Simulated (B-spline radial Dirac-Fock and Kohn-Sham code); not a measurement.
# Magnetic form factor of the 5f shell of Fm³⁺

System: fermium as Fm³⁺, [Rn] 5f10 7s1 (an excited configuration).

Input file task.json (cfg lists n, l and occupation; rrms is the nuclear radius in fm):

```json
{"items": [{
  "Z": 100,
  "q": 3,
  "cfg": [[1, 0, 2], [2, 0, 2], [2, 1, 6], [3, 0, 2], [3, 1, 6], [3, 2, 10], [4, 0, 2], [4, 1, 6], [4, 2, 10], [4, 3, 14], [5, 0, 2], [5, 1, 6], [5, 2, 10], [5, 3, 10], [6, 0, 2], [6, 1, 6], [7, 0, 1]],
  "A": 257,
  "rrms": 5.8852,
  "do": ["scatter"],
  "s": [0.0, 0.05, 0.1, 0.15, 0.2, 0.25, 0.3, 0.35, 0.4, 0.45, 0.5, 0.6, 0.7, 0.8, 0.9, 1.0, 1.1, 1.2, 1.4, 1.6, 1.8, 2.0, 2.5, 3.0, 3.5, 4.0, 5.0, 6.0],
  "pz": [0, 0.1, 0.14, 0.21, 0.3, 0.43, 0.62, 0.89, 1.3, 1.8, 2.6, 3.8, 5.5, 7.9, 11.0, 16.0, 24.0, 34.0, 49.0, 70.0, 100.0],
  "hv_scatter": [10000, 17479.3, 20000, 30000, 50000, 100000, 200000, 1000000]
}]}
```

Run with: `python xray_run.py task.json out`

Level of theory: Dirac-Fock densities; a radial atomic solver. ⟨j_K⟩ is the integral of the 5f radial density with the spherical Bessel function j_K(4πsr), s = sin θ/λ.

| s (Å⁻¹) | ⟨j0⟩ | ⟨j2⟩ | ⟨j4⟩ | ⟨j6⟩ |
| --- | --- | --- | --- | --- |
| 0 | 1.0000 | 0.0000 | 0.0000 | 0.0000 |
| 0.05 | 0.9776 | 0.0089 | 0.0000 | 0.0000 |
| 0.1 | 0.9136 | 0.0338 | 0.0005 | 0.0000 |
| 0.15 | 0.8170 | 0.0697 | 0.0025 | 0.0001 |
| 0.2 | 0.6998 | 0.1102 | 0.0069 | 0.0003 |
| 0.25 | 0.5747 | 0.1488 | 0.0144 | 0.0010 |
| 0.3 | 0.4522 | 0.1810 | 0.0249 | 0.0025 |
| 0.35 | 0.3401 | 0.2038 | 0.0377 | 0.0049 |
| 0.4 | 0.2431 | 0.2164 | 0.0517 | 0.0085 |
| 0.45 | 0.1631 | 0.2192 | 0.0658 | 0.0132 |
| 0.5 | 0.1000 | 0.2137 | 0.0790 | 0.0188 |
| 0.6 | 0.0190 | 0.1846 | 0.0996 | 0.0318 |
| 0.7 | -0.0163 | 0.1436 | 0.1101 | 0.0450 |
| 0.8 | -0.0234 | 0.1015 | 0.1108 | 0.0563 |
| 0.9 | -0.0161 | 0.0648 | 0.1035 | 0.0644 |
| 1 | -0.0034 | 0.0363 | 0.0911 | 0.0687 |
| 1.1 | 0.0092 | 0.0164 | 0.0760 | 0.0694 |
| 1.2 | 0.0191 | 0.0039 | 0.0604 | 0.0671 |
| 1.4 | 0.0285 | -0.0047 | 0.0328 | 0.0561 |
| 1.6 | 0.0271 | -0.0017 | 0.0136 | 0.0415 |

Radial moments of the shell: ⟨r²⟩ = 1.233, ⟨r⁴⟩ = 2.846, ⟨r⁶⟩ = 11.56 in powers of bohr.

Values without a named source are computed, but for edge energies of neutral atoms, which are taken from tables.
